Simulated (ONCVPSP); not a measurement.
**Logarithmic derivatives: thorium (Th), ONCV**

```
Element                 : thorium
Generator               : ONCVPSP 4.0.1
Type                    : optimised norm-conserving Vanderbilt (ONCV)
Functional              : PBE
Relativity              : scalar-relativistic
Frozen core             : [Xe] 4f14 5d10
Valence charge          : 12
Reference configuration : 6s2 6p6 6d2 7s1.5 7p0.5
Partial waves           : 6s+7s: rc 2.70 bohr, ncon 5, nbas 8, qcut 5.9 1/bohr, 2 projectors; 6p+7p: rc 2.75 bohr, ncon 5, nbas 8, qcut 5 1/bohr, 2 projectors; 6d: rc 3.50 bohr, ncon 3, nbas 7, qcut 3.7 1/bohr, 2 projectors, debl 3.8 Ha; f scattering state at 0.35 Ha: rc 3.20 bohr, ncon 4, nbas 8, qcut 3.3 1/bohr, 2 projectors, debl 2.5 Ha
Local potential         : polynomial inside 2.35 bohr (lpopt 5, dvloc0 2 Ha)
Core correction         : Teter function fitted to the true core (icmod 2), fcfact 0.7
```

In the f channel the program set the typed energies aside and used -0.164, 2.336 Ha.

The phase is arctan(r·R′/R) of the radial function R(r), unwrapped; energies in Ha, scanned from -3 to 5 Ha. A pole is an energy at which the radial function vanishes at the test radius. The pseudo phase is shifted by a multiple of π to meet the all-electron one at the reference energy, and phase errors are pseudo minus all-electron; the curves can meet again beyond the range given. Levels narrower than the energy grid can be missing from the lists of poles.

Problem. For each channel, where are the poles, and over which energies does the pseudopotential scatter like the atom?

Solution.

```csv
channel,radius (bohr),reference energy (Ha),"poles, all-electron","poles, pseudo",unbroken range about the reference energy with phases within 0.05 rad,phase error 1 Ha above the reference energy (rad)
s,2.73,-0.18,"-1.62, 2.03","-1.62, 2.04",below 3.8,+0.001
p,2.78,-0.06,"-0.64, 2.92","-0.64, 2.88",below 4.2,-0.003
d,3.56,-0.13,"0.12, 2.17","0.12, 2.09",below 0.6,-0.320
f,3.25,-0.16,"-0.12, 1.63, 4.47","-0.11, 1.74",-0.2 to 0.0,+0.427
```

Phases in the s channel:

```csv
E (Ha),all-electron,pseudo
-2.98,1.349,1.349
-2.76,1.329,1.329
-2.54,1.300,1.300
-2.32,1.254,1.254
-2.10,1.149,1.149
-1.88,0.492,0.493
-1.66,-1.507,-1.507
-1.44,-1.708,-1.708
-1.22,-1.793,-1.793
-1.00,-1.865,-1.865
-0.78,-1.950,-1.950
-0.56,-2.075,-2.075
-0.34,-2.295,-2.295
-0.12,-2.748,-2.748
0.10,-3.498,-3.498
0.32,-4.046,-4.045
0.54,-4.309,-4.308
0.76,-4.447,-4.446
0.98,-4.531,-4.530
1.20,-4.588,-4.587
1.42,-4.630,-4.629
1.64,-4.664,-4.663
1.86,-4.692,-4.691
2.08,-4.718,-4.716
2.30,-4.742,-4.740
2.52,-4.767,-4.764
2.74,-4.793,-4.789
2.96,-4.823,-4.817
3.18,-4.861,-4.851
3.40,-4.911,-4.895
3.62,-4.988,-4.958
3.84,-5.127,-5.062
4.06,-5.448,-5.270
4.28,-6.307,-5.801
4.50,-7.140,-6.780
4.72,-7.448,-7.302
4.94,-7.581,-7.505
```

Time and hardware: the ONCVPSP run behind this took 7.9 s (wall time) on one thread (processor not recorded).
